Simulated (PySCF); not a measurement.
The aim was a calculation of C6H14B, doublet, geometry from GFN2-xTB with PySCF with M06L/STO-3G.

Input for PySCF:
```python
from pyscf import gto, scf, dft

mol = gto.M(
    atom='''
C    -0.81571304    1.49644311    0.49606975
C    -1.12370946    1.19925143   -0.87889224
B     0.01647518    0.17386727   -0.17679816
C    -0.40761165   -1.29009994    0.31421437
C    -1.89625439   -1.64115957    0.27361715
C     1.53991635    0.43359044   -0.60280714
C     2.57255751   -0.06594262    0.41533499
H    -0.18869520    2.34297524    0.72671335
H    -1.52628180    1.23578382    1.26398046
H    -0.72690411    1.83987995   -1.65112825
H    -2.07066148    0.74139282   -1.11428056
H     0.13287451   -2.04684031   -0.26230496
H    -0.06467319   -1.42339307    1.34681979
H    -2.26508282   -1.63211672   -0.75005955
H    -2.06893838   -2.63598655    0.68182680
H    -2.48365403   -0.93469187    0.85640922
H     1.74918646   -0.07210133   -1.55179763
H     1.72785621    1.49541898   -0.78299625
H     3.58630885    0.14011116    0.07582495
H     2.42691532    0.42566764    1.37473219
H     2.47426198   -1.13793348    0.56502969
''',
    basis='sto-3g',
    spin=1,
    verbose=5,
)

mf = dft.UKS(mol)
mf.xc = 'm06l'
mf.grids.level = 0
mf.kernel()
```

What the program printed (banner, timings and long lists left out):

```
PySCF version 2.14.0

[INPUT] verbose = 5
[INPUT] max_memory = 4000
[INPUT] num. atoms = 21
[INPUT] num. electrons = 55
[INPUT] charge = 0
[INPUT] spin (= nelec alpha-beta = 2S) = 1
[INPUT] symmetry False subgroup None
[INPUT] Mole.unit = angstrom
[INPUT] Symbol           X                Y                Z      unit          X                Y                Z       unit  Magmom
[...]
[INPUT] ---------------- BASIS SET ----------------
[INPUT] l, kappa, [nprim/nctr], expnt,             c_1 c_2 ...
[INPUT] B
[...]
                                8.8873622         0.53532814
                                2.405267          0.44463454
[...]
                                0.5198205         0.39951283
                                0.1690618         0.70011547
[...]
                                0.5198205         0.60768372
                                0.1690618         0.39195739
[INPUT] C
[...]
                                13.045096         0.53532814
                                3.5305122         0.44463454
[...]
                                0.6834831         0.39951283
                                0.2222899         0.70011547
[...]
                                0.6834831         0.60768372
                                0.2222899         0.39195739
[INPUT] H
[...]
                                0.62391373        0.53532814
                                0.1688554         0.44463454

nuclear repulsion = 297.183018922299
number of shells = 35
number of NR pGTOs = 147
number of NR cGTOs = 49
basis = sto-3g
ecp = {}

******** <class 'pyscf.dft.uks.UKS'> ********
method = UKS
initial guess = minao
damping factor = 0
level_shift factor = 0
DIIS = <class 'pyscf.scf.diis.CDIIS'>
diis_start_cycle = 1
diis_space = 8
diis_damp = 0
SCF conv_tol = 1e-09
SCF conv_tol_grad = None
SCF max_cycles = 50
direct_scf = True
direct_scf_tol = 1e-13
number electrons alpha = 28  beta = 27
XC library pyscf.dft.libxc version 7.1.2
    S. Lehtola, C. Steigemann, M. J. T. Oliveira, and M. A. L. Marques,  SoftwareX 7, 1–5 (2018)
XC functionals = m06l
    Y. Zhao and D. G. Truhlar,  J. Chem. Phys. 125, 194101 (2006)
    Y. Zhao and D. G. Truhlar,  J. Chem. Phys. 125, 194101 (2006)
    Y. Zhao and D. G. Truhlar,  Theor. Chem. Acc. 120, 215 (2008)
radial grids:
    Treutler-Ahlrichs [JCP 102, 346 (1995); DOI:10.1063/1.469408] (M4) radial grids

becke partition: Becke, JCP 88, 2547 (1988); DOI:10.1063/1.454033
pruning grids: <function nwchem_prune>
[...]
[-9.82131964 -9.81736959 -9.78858638 -9.78487632 -9.76282224 -9.76050187
 -6.37589157 -0.72881333 -0.67054557 -0.66453088 -0.5409351  -0.53939754
 -0.52775433 -0.42036938 -0.4041786  -0.36299853 -0.35603235 -0.35325773
 -0.33903669 -0.31080477 -0.28974612 -0.28053864 -0.2734578  -0.2697653
 -0.25965762 -0.20467144 -0.19978626 -0.09124637  0.26080039  0.30179979
  0.34326684  0.36598602  0.37834198  0.39140707  0.39793513  0.40031223
  0.41140704  0.42759075  0.43745036  0.45302963  0.47157816  0.47889152
  0.49321262  0.49856438  0.51034285  0.53131428  0.53622744  0.58547101
  0.59727623]
multiplicity <S^2> = 0.75206862  2S+1 = 2.0020676
nelec by numeric integration = [27.99803189 26.99790287]
E1 = -937.0668793673715  E2 = 381.19342528817515  Ecoul = 423.13987186411845  Exc = -41.946446575943284
cycle= 10 E= -258.690435156897  delta_E= -9.34e-10  |g|= 7.24e-06  |ddm|= 7.75e-05
  alpha mo_energy =
[-9.82628309 -9.82146449 -9.78863596 -9.78513732 -9.76248579 -9.7600927
 -6.37715636 -0.74903488 -0.67224687 -0.66506808 -0.55435681 -0.54347107
 -0.52887349 -0.42802016 -0.42317295 -0.36536377 -0.36055518 -0.35480284
 -0.34025398 -0.31686998 -0.30146388 -0.28290263 -0.27776955 -0.27177807
 -0.26143445 -0.21835612 -0.20079026 -0.1465202   0.2016053   0.30076796
  0.33003586  0.36289771  0.375805    0.38282265  0.38785189  0.39710718
  0.40891525  0.42277009  0.43099511  0.45213522  0.45986292  0.47554715
  0.48630326  0.49768227  0.50503479  0.51442113  0.5312814   0.57136397
  0.58215787]
  beta  mo_energy =
[-9.82132407 -9.8173658  -9.78858501 -9.78487668 -9.76282358 -9.76050145
 -6.37588875 -0.72881291 -0.67054568 -0.66453093 -0.54093508 -0.53939703
 -0.52775435 -0.42036894 -0.40417804 -0.36299847 -0.35603228 -0.35325766
 -0.3390367  -0.31080392 -0.28974596 -0.28053874 -0.27345787 -0.26976525
 -0.2596579  -0.20467136 -0.19978584 -0.09124568  0.26080078  0.30180025
  0.34326684  0.36598625  0.37834283  0.39140721  0.3979353   0.4003124
  0.41140723  0.42759081  0.43745095  0.45303001  0.47157812  0.47889172
  0.49321273  0.49856377  0.51034137  0.53131451  0.53622738  0.5854708
  0.59727672]
multiplicity <S^2> = 0.75206856  2S+1 = 2.0020675
nelec by numeric integration = [27.9980319  26.99790288]
E1 = -937.0668713536382  E2 = 381.19341727439013  Ecoul = 423.1398645295155  Exc = -41.94644725512535
Extra cycle  E= -258.690435156949  delta_E= -5.18e-11  |g|= 5.27e-06  |ddm|= 2.09e-05
converged SCF energy = -258.690435156949  <S^2> = 0.75206856  2S+1 = 2.0020675
```

Problem. Find the mistake and give the fix.

Solution. grids.level = 0 is too coarse. The run ends without an error, but with the wrong result: -258.69044 Eh against -258.62790 Eh for the correct input (-39.24 kcal/mol). Signs: electrons on the grid 54.996 in place of 55.000. Mend: leave the default.
```diff
 mf.xc = 'm06l'
-mf.grids.level = 0
 mf.kernel()
```
